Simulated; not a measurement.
The numbers below are computed, except where a source is named.
The manganese ion Mn8+, configuration [Ne] 3p5 3d2 (not the ground configuration). Code: a radial shooting solver on a logarithmic mesh with Libxc functionals. Model: Dirac Kohn-Sham, PBE, spin-unpolarised, spherical densities, finite nucleus; open shells are shared between the two j in proportion to 2j + 1; Fermi nuclear charge, rms radius 3.7057 fm.

Spin-orbit splittings of the eigenvalues, e(l+1/2) - e(l-1/2), with zeta = 2 splitting/(2l+1) and mean radii in bohr:

| shell | occ. | splitting (eV) | zeta (eV) | <r> j=l-1/2 | <r> j=l+1/2 |
|---|---|---|---|---|---|
| 2p | 6 | 10.51 | 7.004 | 0.2441 | 0.2470 |
| 3p | 5 | 1.671 | 1.114 | 0.7904 | 0.7961 |
| 3d | 2 | 0.2429 | 0.09718 | 0.7855 | 0.7870 |

The calculation behind this needed 0.09 s of wall time on one thread (processor not recorded).
